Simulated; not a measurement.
Values are calculated unless marked as measured or tabulated.
Species: Tb III. Configuration: [Xe] 4f9 (the NIST ground configuration).

Level of theory: scalar-relativistic Kohn-Sham, PBE, spin-polarised, spherical densities, point nucleus; open shells are filled with parallel spins first (spin-orbit coupling, left out, can overturn this in heavy ions) (a radial shooting solver on a logarithmic mesh with Libxc functionals).

Energy parts (eV):
total: -318603.34
kinetic: 342944.73
electron-nucleus: -777808.49
Hartree: 123220.57
exchange-correlation: -6960.15

Orbitals (lengths in bohr, moments of r in powers of bohr):
| orbital | occ. | eigenvalue (eV) | <r> | <r^2> |
|---|---|---|---|---|
| 1s up | 1 | -51875.67 | 0.02150 | 0.0006315 |
| 1s down | 1 | -51875.67 | 0.02150 | 0.0006315 |
| 2s up | 1 | -8610.342 | 0.09149 | 0.009887 |
| 2s down | 1 | -8610.306 | 0.09149 | 0.009886 |
| 2p up | 3 | -7651.933 | 0.08089 | 0.007987 |
| 2p down | 3 | -7651.908 | 0.08088 | 0.007987 |
| 3s up | 1 | -1920.824 | 0.2394 | 0.06549 |
| 3s down | 1 | -1918.977 | 0.2393 | 0.06541 |
| 3p up | 3 | -1625.309 | 0.2382 | 0.06574 |
| 3p down | 3 | -1623.469 | 0.2380 | 0.06564 |
| 3d up | 5 | -1240.325 | 0.2166 | 0.05513 |
| 3d down | 5 | -1238.919 | 0.2164 | 0.05501 |
| 4s up | 1 | -392.9447 | 0.5415 | 0.3310 |
| 4s down | 1 | -388.7199 | 0.5416 | 0.3310 |
| 4p up | 3 | -295.6868 | 0.5738 | 0.3745 |
| 4p down | 3 | -291.4962 | 0.5739 | 0.3747 |
| 4d up | 5 | -162.2607 | 0.6238 | 0.4517 |
| 4d down | 5 | -158.1123 | 0.6245 | 0.4530 |
| 4f up | 7 | -18.2310 | 0.8772 | 1.033 |
| 4f down | 2 | -14.6354 | 0.9288 | 1.200 |
| 5s up | 1 | -62.3217 | 1.319 | 1.958 |
| 5s down | 1 | -60.1323 | 1.335 | 2.006 |
| 5p up | 3 | -39.3551 | 1.550 | 2.729 |
| 5p down | 3 | -37.7594 | 1.577 | 2.825 |

The highest occupied level is 4f down at -14.635 eV. Summed over all electrons, <r^2> = 38.83 bohr^2, which gives a Langevin (diamagnetic) susceptibility term of -30.8 x 10^-6 cm^3/mol.

Cost: the run behind this took 0.36 s of wall time on one thread (processor not recorded).
